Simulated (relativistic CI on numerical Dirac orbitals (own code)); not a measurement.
Es3+: M4,5 absorption edge

Computed with this model: Dirac-Coulomb-Breit CI, separate exchange-only KLI orbitals for each configuration, model QED (radiative potential, 1s self-energy scaled to tabulated hydrogen-like ionisation energies), valence Slater integrals scaled by 0.9, multiplet model of core-to-valence dipole absorption; configurations [Rn] 5f10 → [Ar] 3d9 4s2 4p6 4d10 4f14 5s2 5p6 5d10 5f11 6s2 6p6; 300 K; Lorentzian 3 eV and Gaussian 0.5 eV FWHM. Energies are those of the free ion, without screening or charge transfer. The branching ratio is the share of the lower-energy edge in the whole absorption, uncertain by about 0.02 where the edges overlap. S is read from ⟨S²⟩ = S(S + 1).

free ion: ground-state S = 1.81, centroid 4382.34 eV, branching ratio 0.951. Peaks (eV, height): 4370.5 (100), 4617.5 (6).

The statistical ratio of this edge is 3/5 = 0.600. Values above it arise where the holes sit mainly in the j = l + 1/2 valence subshell or the ground state has high spin; values below it where core-valence Coulomb terms move weight to the upper edge, as in nearly empty shells. At deep edges of heavy elements the radial integrals of the two core levels differ, which raises the baseline.

Strongest unbroadened transitions for free ion:

| Energy (eV) | Relative strength |
| --- | --- |
| 4368.17 | 25.0 |
| 4368.83 | 3.0 |
| 4369.12 | 70.4 |
| 4369.59 | 56.0 |
| 4369.68 | 5.0 |
| 4370.29 | 11.6 |
| 4370.60 | 32.1 |
| 4370.81 | 100.0 |
| 4371.29 | 2.9 |
| 4371.30 | 25.3 |
| 4371.83 | 23.5 |
| 4371.95 | 7.6 |
| 4373.15 | 0.8 |
| 4617.42 | 6.7 |
| 4617.44 | 8.5 |
| 4617.66 | 1.1 |
| 4618.47 | 0.7 |
| 4618.73 | 0.8 |
